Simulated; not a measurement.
The numbers below are computed, except where a source is named.
The actinium ion Ac4+, configuration [Hg] 6p4.75 7p0.25 (fractional occupations, a model configuration). Level of theory: scalar-relativistic Kohn-Sham, SCAN, spin-polarised, spherical densities, finite nucleus; open shells are filled with parallel spins first (spin-orbit coupling, left out, can overturn this in heavy ions); meta-GGA in the generalised Kohn-Sham scheme; Fermi nuclear charge, rms radius 5.6697 fm (a radial shooting solver on a logarithmic mesh with Libxc functionals).

Local quantities along the radius. ELF = 1/(1 + alpha^2) is the electron localisation function; alpha = (tau - tau_W)/tau_unif compares the Pauli kinetic energy density with that of the uniform gas (summed over spins). tau is taken from the large components.

| r (bohr) | ELF | alpha |
|---|---|---|
| 0.001461 | 0.999 | 0.02563 |
| 0.001701 | 0.999 | 0.02801 |
| 0.001997 | 0.999 | 0.03118 |
| 0.002343 | 0.999 | 0.03529 |
| 0.00275 | 0.998 | 0.04070 |
| 0.003227 | 0.998 | 0.04794 |
| 0.003756 | 0.997 | 0.05727 |
| 0.004408 | 0.995 | 0.07093 |
| 0.005173 | 0.992 | 0.09059 |
| 0.00607 | 0.986 | 0.1197 |
| 0.007067 | 0.975 | 0.1613 |
| 0.008293 | 0.950 | 0.2292 |
| 0.009732 | 0.898 | 0.3368 |
| 0.01142 | 0.796 | 0.5065 |
| 0.0134 | 0.635 | 0.7578 |
| 0.0156 | 0.471 | 1.061 |
| 0.01831 | 0.359 | 1.337 |
| 0.02149 | 0.339 | 1.398 |
| 0.02521 | 0.410 | 1.201 |
| 0.02935 | 0.538 | 0.9266 |
| 0.03445 | 0.670 | 0.7016 |
| 0.04042 | 0.738 | 0.5952 |
| 0.04744 | 0.728 | 0.6119 |
| 0.05567 | 0.624 | 0.7761 |
| 0.06481 | 0.461 | 1.082 |
| 0.07605 | 0.354 | 1.352 |
| 0.08925 | 0.399 | 1.227 |
| 0.1047 | 0.563 | 0.8816 |
| 0.1219 | 0.688 | 0.6728 |
| 0.1431 | 0.694 | 0.6635 |
| 0.1679 | 0.534 | 0.9345 |
| 0.197 | 0.327 | 1.435 |
| 0.2312 | 0.339 | 1.397 |
| 0.2692 | 0.544 | 0.9164 |
| 0.3159 | 0.703 | 0.6506 |
| 0.3707 | 0.699 | 0.6555 |
| 0.435 | 0.542 | 0.9190 |
| 0.5065 | 0.353 | 1.355 |
| 0.5943 | 0.347 | 1.372 |
| 0.6974 | 0.541 | 0.9217 |
| 0.8185 | 0.667 | 0.7064 |
| 0.9605 | 0.587 | 0.8380 |
| 1.118 | 0.428 | 1.157 |
| 1.312 | 0.374 | 1.293 |
| 1.54 | 0.474 | 1.053 |
| 1.807 | 0.656 | 0.7248 |
| 2.104 | 0.718 | 0.6273 |
| 2.469 | 0.530 | 0.9424 |
| 2.897 | 0.152 | 2.362 |
| 3.4 | 0.023 | 6.529 |
| 3.99 | 0.024 | 6.329 |
| 4.644 | 0.059 | 3.995 |
| 5.45 | 0.054 | 4.173 |
| 6.396 | 0.017 | 7.551 |
| 7.506 | 0.002 | 20.43 |
| 8.738 | 0.000 | 74.51 |

On this mesh the ELF has minima near r = 0.021, 0.076, 0.20, 0.59, 1.3 bohr, which separate the shells, and maxima near 0.040 (0.74), 0.14 (0.69), 0.32 (0.70), 0.82 (0.67), 2.1 (0.72).

Self-consistent cycle (total energy in hartree, residual of the potential): 1: -25657.73736, 2e+01; 2: -25683.98893, 1e+01; 3: -25691.90184, 1e+00; 4: -25692.07855, 5e-01; 5: -25692.11741, 8e-02; 6: -25692.13452, 2e-02; 7: -25692.13896, 1e-02; 8: -25692.13914, 6e-03; 9: -25692.13906, 3e-03; 10: -25692.13915, 1e-03; 11: -25692.13919, 7e-04; 12: -25692.13917, 3e-04; 13: -25692.13917, 2e-04; 14: -25692.13917, 1e-04; 15: -25692.13917, 7e-05; 16: -25692.13916, 4e-05; 17: -25692.13917, 3e-05; 18: -25692.13917, 1e-05; 19: -25692.13917, 7e-06.

Run time: the calculation behind this took 0.56 s on one thread of Arm Neoverse N1. The host was shared with other jobs, which can slow a run.
